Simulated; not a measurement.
Computed with an electronic-structure code on PBE0-D4/def2-TZVP structures; ΔE is electronic, products minus reactants. CCSD(T)/CBS adds triple-zeta CCSD(T) − MP2 to the extrapolated MP2 energy (def2 sets, frozen cores). DFT in def2-TZVPP. B3LYP here is the variant with VWN-RPA as its local correlation; programs differ in this. Elements past krypton have def2 core potentials. For I outer-core shells are correlated without core-valence functions, which leaves a few kJ/mol of doubt a bond. Each species was taken in one conformer, which may not be the lowest.

`O[SiH2]I` + `C=C[SiH](F)[SiH2]F` → `C=C[SiH2]I` + `O[SiH](F)[SiH2]F`  (redistribution)

```
             level  ΔE (kcal/mol)  difference from CCSD(T)/CBS
            PBE-D4           -2.6                          0.4
           PBE0-D4           -2.6                          0.4
           ωB97M-V           -2.8                          0.2
            B2PLYP           -2.7                          0.3
               PBE           -2.6                          0.4
            r2SCAN           -2.4                          0.6
              PBE0           -2.6                          0.4
             B3LYP           -2.5                          0.5
     HF/def2-TZVPP           -2.4                          0.6
    MP2/def2-TZVPP           -3.2                         -0.2
SCS-MP2/def2-TZVPP           -3.1                         -0.1
     HF/def2-QZVPP           -2.5                          0.5
    MP2/def2-QZVPP           -3.2                         -0.2
SCS-MP2/def2-QZVPP           -3.1                         -0.1
      HF/CBS(def2)           -2.5                          0.5
     MP2/CBS(def2)           -3.2                         -0.2
       CCSD(T)/CBS           -3.0                            0
```

Largest T1 diagnostic among the species: 0.012.

CCSD(T)/CBS has its own doubt, a few kJ/mol and more with outer-core shells, so smaller differences from it don't rank the levels.

Wall times of runs on species here (6 to 12 atoms): PBE-D4/def2-TZVPP single point (4 runs), 1.7 to 12 s each on 2 to 4 threads, plus one NVIDIA H100 GPU for one of the runs; PBE0-D4/def2-TZVP vibrational analysis (3 runs), 76 s to 1.8 min each on 2 to 4 threads. They ran on various AMD EPYC and Arm Neoverse processors (where recorded). Some hosts and some GPUs were shared, and the program was a development build.
